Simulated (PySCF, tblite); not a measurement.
Isomers of C3H4FN2S (doublet state), one GFN2-xTB conformer each. Single-point energies are computed at B3LYP/pcH-1 (PySCF, gas phase, no added dispersion term), electronic only. GFN2-xTB treats the open shell by occupation alone, and not every SCF solution was tested for stability.

Problem. Rank them by B3LYP/pcH-1 energy, lowest first (kJ/mol).
A. `[F:1][CH2:2][C:3]1[CH:4]=[N:5][S:6][NH:7]1` (doublet state) with F1–C2–C3–C4 -117°
B. `[F:1][CH2:2][C@H:3]1[CH:4]=[N:5][S:6][N:7]1` (doublet state) with F1–C2–C3–C4 69°
C. `[F:1][CH2:2][C:3]1=[N:4][S:5][N:6][CH2:7]1` (doublet state) with F1–C2–C3–N4 -176°
D. `[F:1][CH2:2][C:3]1=[N:4][S:5][NH:6][CH:7]1` (doublet state) with F1–C2–C3–N4 173°

Solution. A (0.0), D (2.6), C (26.6), B (32.8).

As drawn, the lowest has an N–H bond, which the highest lacks. Neighbours under 21 kJ/mol apart (FC[C]1C=NSN1 and FCC1=NSN[CH]1; FCC1=NS[N]C1 and FC[C@H]1C=NS[N]1) can change places with a better method, another conformer or zero-point energy. GFN2-xTB itself gives, in the same order: 0.0, 0.1, 22.2, 32.6. Both levels put the same isomer lowest; measured from each level's own lowest isomer, the values differ by up to 4.4 kJ/mol (FCC1=NS[N]C1: 22.2 against 26.6).

Problem. What happens when harmonic zero-point energies from GFN2-xTB frequencies are added?

Solution. 
```csv
SMILES,ZPE (kJ/mol),electronic (kJ/mol),with ZPE (kJ/mol)
FC[C]1C=NSN1,187.7,0.0,0.0
FCC1=NSN[CH]1,186.7,2.6,1.6
FCC1=NS[N]C1,186.2,26.6,25.2
FC[C@H]1C=NS[N]1,187.9,32.8,33.0
```

The zero-point energies span 1.7 kJ/mol. The order is unchanged.

Problem. As an exercise, what shares would exp(−E/RT) give at 2000 K from these electronic energies alone (no entropy, no degeneracies)?

Solution. RT = 16.629 kJ/mol: FC[C]1C=NSN1 45.5 %, FCC1=NSN[CH]1 39.0 %, FCC1=NS[N]C1 9.2 %, FC[C@H]1C=NS[N]1 6.3 %.

Wall-clock times with 11 atoms in the input: PySCF (4 runs), 48 to 67 s each. They ran on one thread of AMD EPYC or Arm Neoverse V2. The times give a sense of scale. The hosts were shared with other jobs.
